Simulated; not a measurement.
Task: All-electron atom: Th53+ in [Kr] 4d1. Calculated with a radial shooting solver on a logarithmic mesh with Libxc functionals: non-relativistic Kohn-Sham, LDA (Slater exchange, Perdew-Wang correlation), spin-unpolarised, spherical densities, point nucleus; relativity is left out, which matters for an element this heavy. Some entries of the table are withheld. Estimate them.

orbital  occ.  eigenvalue (hartree)  <r^2> (bohr^2)  r(max) (bohr)
1s          2                   (1)       0.0003776            (2)
2s          2                   (3)        0.005793        0.06041
2p          6             -691.6893        0.004254        0.04675
3s          2                   (4)         0.03388         0.1622
3p          6             -241.0829         0.03082         0.1519
3d         10             -223.9726         0.02322            (5)
4s          2             -122.1582          0.1261            (6)
4p          6             -117.9190          0.1231         0.3273
4d          1             -110.4273          0.1139         0.3090

Result: 
(1) 1s eigenvalue (hartree): -3628.126
(2) 1s r(max) (bohr): 0.01116
(3) 2s eigenvalue (hartree): -711.5783
(4) 3s eigenvalue (hartree): -250.4155
(5) 3d r(max) (bohr): 0.1182
(6) 4s r(max) (bohr): 0.3332

The calculation behind this took 0.08 s (wall time) on one thread (processor not recorded).
